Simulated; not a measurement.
C5H9NO (SMILES CN1CCCC1=O), singlet, geometry from GFN2-xTB. Base run: SVWN5/STO-3G.

Geometry (Å):
```xyz
16

C      2.1072    -0.1057     0.0508
N      0.6927     0.0891    -0.0933
C      0.1500     0.9803    -1.0897
C     -1.3275     1.0985    -0.6988
C     -1.6025    -0.1968     0.0632
C     -0.2354    -0.6243     0.5796
O     -0.0026    -1.4567     1.4269
H      2.5981     0.8318     0.3236
H      2.5457    -0.4783    -0.8793
H      2.2590    -0.8391     0.8412
H      0.2701     0.5496    -2.0937
H      0.6702     1.9422    -1.0662
H     -1.4684     1.9553    -0.0393
H     -1.9716     1.2235    -1.5669
H     -2.3089    -0.0811     0.8825
H     -1.9727    -0.9856    -0.5946
```
All else is at the program's defaults.

Variants of this job, named by their change:

```
change                                       E (Eh)
---------------------------------------  ----------
base                                     -318.99936
functional = lc_wpbe                     -321.63208
functional = hf                          -319.86936
functional = pbe0; dispersion = d3bjatm           …
functional = BHLYP                       -321.64062
functional = wB97X                                …
functional = b3lyp5                      -321.59777
functional = revpbe                      -321.74123
functional = PBE0-DH                     -321.38919
functional = PBE-QIDH                             …
functional = cam_b3lyp                            …
functional = blyp; dispersion = d3bj     -321.63984
functional = B97M-V                      -321.85586
```

Question: Some entries are withheld; supply them.

Answer: 
- functional = pbe0; dispersion = d3bjatm, E (Eh): -321.49596
- functional = wB97X, E (Eh): -321.78467
- functional = PBE-QIDH, E (Eh): -321.14582
- functional = cam_b3lyp, E (Eh): -321.62111

Absolute energies of different levels of theory aren't comparable as measures of quality.
